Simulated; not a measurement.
Fm III, 98 electrons, occupied as [Rn] 5f(up 6.75, down 5.25) (fractional occupations, a model configuration).

Method: scalar-relativistic Kohn-Sham, r2SCAN, spin-polarised, spherical densities, finite nucleus; meta-GGA in the generalised Kohn-Sham scheme; Fermi nuclear charge, rms radius 5.89 fm (estimated from 0.836 A^(1/3) + 0.57 fm); computed with a radial shooting solver on a logarithmic mesh with Libxc functionals.

Energy parts (hartree):
total: -34696.2101
kinetic: 42395.5110
electron-nucleus: -89255.1737
Hartree: 12713.7077
exchange-correlation: -550.2552

Orbitals (lengths in bohr, moments of r in powers of bohr; <r^-3> diverges for s and p1/2; r(max) is where P^2 peaks):
orbital  occ.  eigenvalue (hartree)      <r^2>   <1/r>  <r^-3>    r(max)
1s up       1             -5245.066  0.0002050   143.7       -  0.006917
1s down     1             -5245.066  0.0002050   143.7       -  0.006917
2s up       1             -1015.402   0.003025   33.97       -   0.04224
2s down     1             -1015.402   0.003025   33.97       -   0.04224
2p up       3             -816.1994   0.002845   26.92   68370   0.03707
2p down     3             -816.1993   0.002845   26.92   68370   0.03707
3s up       1             -264.0070    0.01941   12.41       -    0.1203
3s down     1             -263.9956    0.01941   12.42       -    0.1203
3p up       3             -209.5980    0.02160   10.46   17180    0.1252
3p down     3             -209.5858    0.02160   10.46   17180    0.1252
3d up       5             -168.2210    0.01816   9.591    1749    0.1029
3d down     5             -168.2117    0.01816   9.591    1749    0.1029
4s up       1             -71.08969    0.08797   5.436       -    0.2669
4s down     1             -71.08459    0.08798   5.435       -    0.2669
4p up       3             -53.33203     0.1051   4.674    4724    0.2892
4p down     3             -53.32909     0.1051   4.673    4722    0.2892
4d up       5             -37.48552     0.1138   4.212   446.2    0.2917
4d down     5             -37.48161     0.1138   4.211   446.0    0.2917
4f up       7             -21.48688     0.1078   3.868   102.7    0.2501
4f down     7             -21.47775     0.1078   3.868   102.6    0.2501
5s up       1             -16.75672     0.3618   2.499       -    0.5445
5s down     1             -16.72697     0.3612   2.502       -    0.5442
5p up       3             -11.10534     0.4663   2.127    1199    0.6091
5p down     3             -11.06429     0.4655   2.129    1203    0.6087
5d up       5              -5.67531     0.6290   1.789   95.72    0.6782
5d down     5              -5.62719     0.6286   1.791   96.00    0.6776
5f up    6.75              -0.74148      1.488   1.221   11.51    0.8230
5f down  5.25              -0.69829      1.530   1.213   11.38    0.8236
6s up       1              -2.80472      1.765   1.058       -     1.144
6s down     1              -2.76928      1.778   1.054       -     1.146
6p up       3              -1.49497      2.835  0.8128   179.2     1.394
6p down     3              -1.47327      2.867  0.8073   175.9     1.399

The highest occupied level is 5f down at -19.002 eV. Spin moment in Bohr magnetons: 1.5. The spin density at the nucleus is -3.13 e/bohr^3 (1s 0.02, 2s -0.71, 3s -12.79, 4s 16.41, 5s -44.70, 6s 38.63).

Timing: the run behind this took 0.42 s (wall time) on one thread (processor not recorded).
